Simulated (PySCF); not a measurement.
Species: Hf(C5H4F)Cl3, C₅H₄Cl₃FHf (singlet state).
Bonds: Hf1–C2, Hf1–C4, Hf1–C5, Hf1–C6, Hf1–C7, Hf1–Cl12, Hf1–Cl13, Hf1–Cl14, C2–F3, C2–C4, C2–C7, C4–C5, C5–C6, C6–C7. Hydrogens: H8 on C4; H9 on C5; H10 on C6; H11 on C7.

Computed by this run: PBE0-D3(BJ)/def2-SVP geometry optimisation, gas phase, def2 core potentials past Kr in PySCF 2.14.0; density fitting, grid level 1; the optimiser is geomeTRIC in internal coordinates, started from a GFN2-xTB structure with every atom displaced at random (about 0.03 Å).

The end geometry, which sets the zero of energy:
```
atom  x, y, z in Å
Hf1     0.0688    0.0586   -1.3595
C2      0.4037   -1.0953    0.8815
F3      0.9152   -2.3114    0.9063
C4      1.1534    0.0987    0.9045
C5      0.2166    1.1655    0.8427
C6     -1.0838    0.6145    0.7588
C7     -0.9714   -0.8005    0.7617
H8      2.2365    0.1732    0.9767
H9      0.4623    2.2272    0.8419
H10    -2.0130    1.1774    0.6812
H11    -1.7768   -1.5300    0.7036
Cl12    2.2859    0.0478   -2.1493
Cl13   -0.9521    1.9318   -2.3473
Cl14   -0.9648   -1.8013   -2.3596
```

Question: These geometries come from the run, each turned onto the end geometry. Order them by energy, lowest first.
A.
```
atom  x, y, z in Å
Hf1     0.1379   -0.0617   -1.3528
C2      0.3847   -1.0637    0.8706
F3      0.8882   -2.2955    0.8091
C4      1.1283    0.1465    0.8885
C5      0.2004    1.2243    0.8539
C6     -1.0707    0.6370    0.7623
C7     -0.9772   -0.7849    0.7614
H8      2.1988    0.2289    1.0630
H9      0.4298    2.2708    1.0465
H10    -2.0101    1.1787    0.8465
H11    -1.7977   -1.4945    0.7999
Cl12    2.3072    0.0001   -2.3263
Cl13   -0.8786    1.7704   -2.4350
Cl14   -0.9604   -1.8003   -2.5443
```
B.
```
atom  x, y, z in Å
Hf1     0.0756    0.0382   -1.3560
C2      0.4033   -1.0907    0.8853
F3      0.9171   -2.3079    0.9035
C4      1.1518    0.1051    0.9093
C5      0.2126    1.1692    0.8410
C6     -1.0850    0.6143    0.7549
C7     -0.9706   -0.8009    0.7671
H8      2.2350    0.1808    0.9705
H9      0.4543    2.2318    0.8299
H10    -2.0138    1.1765    0.6683
H11    -1.7724   -1.5340    0.7062
Cl12    2.2930    0.0399   -2.1530
Cl13   -0.9393    1.9351   -2.3059
Cl14   -0.9812   -1.8011   -2.3777
```
C.
```
atom  x, y, z in Å
Hf1     0.0817    0.0269   -1.3564
C2      0.4034   -1.0908    0.8908
F3      0.9200   -2.3061    0.8955
C4      1.1508    0.1062    0.9072
C5      0.2108    1.1704    0.8381
C6     -1.0877    0.6149    0.7597
C7     -0.9743   -0.7992    0.7684
H8      2.2345    0.1828    0.9584
H9      0.4493    2.2340    0.8242
H10    -2.0147    1.1798    0.6758
H11    -1.7759   -1.5331    0.7022
Cl12    2.2963    0.0411   -2.1457
Cl13   -0.9310    1.9308   -2.2950
Cl14   -0.9826   -1.8017   -2.3800
```
D.
```
atom  x, y, z in Å
Hf1     0.0868    0.0179   -1.3579
C2      0.4049   -1.0905    0.8960
F3      0.9256   -2.3034    0.8917
C4      1.1491    0.1056    0.9035
C5      0.2091    1.1688    0.8352
C6     -1.0919    0.6161    0.7640
C7     -0.9774   -0.7963    0.7687
H8      2.2340    0.1830    0.9498
H9      0.4461    2.2319    0.8226
H10    -2.0179    1.1833    0.6859
H11    -1.7789   -1.5294    0.6997
Cl12    2.2971    0.0414   -2.1408
Cl13   -0.9253    1.9268   -2.2925
Cl14   -0.9807   -1.7989   -2.3825
```
E.
```
atom  x, y, z in Å
Hf1     0.1255   -0.0404   -1.3620
C2      0.3963   -1.0605    0.8879
F3      0.9274   -2.2764    0.8444
C4      1.1434    0.1253    0.8874
C5      0.1942    1.1792    0.8479
C6     -1.1060    0.6416    0.7655
C7     -0.9823   -0.7729    0.7678
H8      2.2282    0.2039    1.0212
H9      0.4304    2.2267    0.9878
H10    -2.0465    1.1955    0.8017
H11    -1.7962   -1.4885    0.7753
Cl12    2.3157    0.0170   -2.2857
Cl13   -0.8788    1.8021   -2.3834
Cl14   -0.9709   -1.7963   -2.5128
```

Answer: B (0.003 eV), C (0.007 eV), D (0.015 eV), E (0.164 eV), A (0.305 eV).

In the order of the answer:

| step | E above end (eV) | largest force (eV/Å) | rms force component (eV/Å) | rms distance from end (Å) | rms bond change (Å) | bond most changed (Å) |
| --- | --- | --- | --- | --- | --- | --- |
| 6 | 0.003 | 0.12 | 0.031 | 0.017 | 0.003 | Hf1–C2 -0.012 |
| 5 | 0.007 | 0.25 | 0.050 | 0.022 | 0.005 | Hf1–C6 +0.013 |
| 4 | 0.015 | 0.46 | 0.113 | 0.026 | 0.008 | Hf1–C6 +0.025 |
| 2 | 0.164 | 0.67 | 0.230 | 0.100 | 0.029 | Hf1–C6 +0.076 |
| 1 | 0.305 | 1.50 | 0.404 | 0.131 | 0.037 | Hf1–C2 -0.092 |

The cost below is that of the whole optimisation. On an AMD EPYC with one thread, shared host with 64 logical CPUs at a one-minute load of 60, this took 8.1 min and 0.91 GiB of memory at its peak.
